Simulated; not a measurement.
The numbers below are computed, except where a source is named.
Species: the seaborgium ion Sg11+. Configuration: [Rn] 5f8 7p1 (not the ground configuration). Level of theory: scalar-relativistic Kohn-Sham, LDA (Slater exchange, Perdew-Wang correlation), spin-unpolarised, spherical densities, finite nucleus; Fermi nuclear charge, rms radius 5.97 fm (estimated from 0.836 A^(1/3) + 0.57 fm) (a radial shooting solver on a logarithmic mesh with Libxc functionals).

Normalised radial functions P(r) = r R(r), r in bohr:

```
   r/bohr * 5s, o 6s, + 5f (the largest magnitude, 1.55, reaches the edge; | marks zero, & curves that meet)
0.0006419                             + o*
 0.001005                             + o *
 0.001585                             +  o *
 0.002501                             +  o  *
 0.003914                             +  o  *
 0.006176                             +  o *
 0.009666                             +o*
  0.01525                         * o +
  0.02406                    *   o    +
  0.03766                      *  o   |+
  0.05942                             | +o  *
  0.09375                             |     &     *
   0.1467                      *  o   |           +
   0.2315             *        o      |          +
   0.3624                         +   |          o      *
   0.5717        +                    |o                         *
    0.902        o  +                 |      *
    1.412                 o     +     *
    2.228                            &*
    3.514                             &
    5.501                             &
```

5s: eigenvalue -793.74 eV, 4 radial nodes at r = 0.0116, 0.0499, 0.131, 0.294 bohr, <r> = 0.503 bohr, 90 % of the charge inside 0.707 bohr. 6s: eigenvalue -276.92 eV, 5 radial nodes at r = 0.0116, 0.0497, 0.129, 0.280, 0.583 bohr, <r> = 0.995 bohr, 90 % of the charge inside 1.39 bohr. 5f: eigenvalue -229.79 eV, 1 radial node at r = 0.329 bohr, <r> = 0.764 bohr, 90 % of the charge inside 1.14 bohr.

The calculation behind this took 0.16 s on one thread (processor not recorded).
